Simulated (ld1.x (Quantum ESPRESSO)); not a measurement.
## LDA (PZ) ultrasoft dataset for holmium, scalar-relativistic all-electron reference.

Ho (Z = 67), ultrasoft, made with ld1.x (Quantum ESPRESSO) 7.5 (LDA (PZ), scalar-relativistic). Core [Kr] 4d10, reference 4f10 5s2 5p6 5d0 6s0 6p0 (charge +3). Waves: 5s (bound): rcut 1.60, rcutus 1.75 bohr; 6s (bound, empty): rcut 1.60, rcutus 1.75 bohr; 5p (bound): rcut 1.90, rcutus 2.05 bohr; 6p (bound, empty): rcut 1.90, rcutus 2.05 bohr; 5d (bound, empty): rcut 1.65, rcutus 2.25 bohr; 5d channel at 2.3 Ry: rcut 1.65, rcutus 2.25 bohr; 4f (bound): rcut 0.90, rcutus 1.15 bohr; 4f channel at 1.5 Ry: rcut 0.90, rcutus 1.15 bohr. Local part: all-electron potential smoothed inside 1.70 bohr (lloc = -2). Core correction: a·sin(br)/r model core, default radius (core density twice the valence density). Augmentation charge: PSQ, inside the norm-conserving radii.

All-electron outer shells of the reference configuration (LDA (PZ), scalar-relativistic, ld1.x):

| shell | level (eV) | outermost node (bohr) | outermost maximum (bohr) |
| --- | --- | --- | --- |
| 4p | -335.65 | 0.27 | 0.51 |
| 4d | -192.08 | 0.25 | 0.52 |
| 5s | -80.41 | 0.61 | 1.13 |
| 5p | -54.76 | 0.66 | 1.28 |
| 4f | -35.43 | – | 0.52 |
| 5d | -25.14 | 0.74 | 1.73 |
| 6s | -23.38 | 1.48 | 2.74 |
| 6p | -17.42 | 1.73 | 3.26 |

What the tests gave:

| Property | Result |
| --- | --- |
| Configuration tests | test run stopped at test 1 of 9 (negative rho) |
| Lowest eigenvalue of the overlap operator | -0.10 (d channel); it is negative, so in a basis up to 400 Ry S is not positive definite and the file is unfit for use |
| Density cutoff estimated by the generator | 718 Ry |

The ghost test of this file was not conclusive. Its overlap operator is not positive definite in a basis up to 400 Ry (lowest eigenvalue p -0.03, d -0.10), so the file is unfit for use: the generalised eigenproblem breaks down once the basis is large enough, and its test numbers describe a broken file.

Generation and tests took about 1.3 s on one core of a shared server CPU.
